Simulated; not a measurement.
Consider the cleavage of the Ge–B bond: `O[BH][GeH3]` + `BNC` → `B[N](C)[GeH3]` + `BO`.

Gas-phase electronic energies from the program, PBE0-D4/def2-TZVP geometries. CBS: MP2 limit from def2 TZ/QZ plus the TZ coupled-cluster correction, frozen cores. This one scheme is used for every species. Functionals use def2-TZVPP. B3LYP here is the variant with VWN-RPA as its local correlation; programs differ in this. HSE06 is defined as in plane-wave codes. For Ge outer-core shells are correlated without core-valence functions, which leaves a few kJ/mol of doubt a bond. Scalar relativity is left out up to krypton. One conformer a species, not always the lowest.

```csv
level,ΔE (kJ/mol),difference from CCSD(T)/CBS
B97M-V,-3.0,6.7
B3LYP-D4,-6.4,3.3
r2SCAN0-D4,-2.8,6.9
BHLYP-D4,-11.5,-1.8
PBE,9.6,19.3
revPBE,11.2,20.9
r2SCAN,-0.2,9.5
B3LYP,0.8,10.5
HSE06,5.4,15.1
BHLYP,-5.6,4.1
CAM-B3LYP,-3.2,6.5
HF/def2-SVP,-11.3,-1.6
CCSD/def2-SVP,-10.7,-1.0
CCSD/def2-TZVPP,-12.2,-2.5
MP2/def2-QZVPP,-18.9,-9.2
SCS-MP2/def2-QZVPP,-19.7,-10.0
CCSD(T)/CBS,-9.7,0
```

Largest T1 diagnostic among the species: 0.014.

From PBE to PBE0 (25 % exact exchange), in def2-TZVPP and without D4, ΔE moves by −4.1 kJ/mol. Leaving LDA and LC-ωPBE aside and taking each functional with its dispersion term where it has one, the values, not all of them listed here, spread over 16.6 kJ/mol, from BHLYP-D4 to PBE-D4.

CCSD(T)/CBS has its own doubt, a few kJ/mol and more with outer-core shells, so smaller differences from it don't rank the levels.

Wall-clock times of runs on species here (5 to 12 atoms): PBE0-D4/def2-TZVPP single point (4 runs), 0.65 to 4.4 s each on 2 to 4 threads; PBE0-D4/def2-TZVP vibrational analysis (4 runs), 13 to 63 s each on 2 to 4 threads, plus one NVIDIA H100 GPU for one of the runs. They ran on various AMD EPYC, Arm Neoverse and Intel Xeon processors (where recorded). Some hosts and some GPUs were shared with other jobs. The program was a development build.
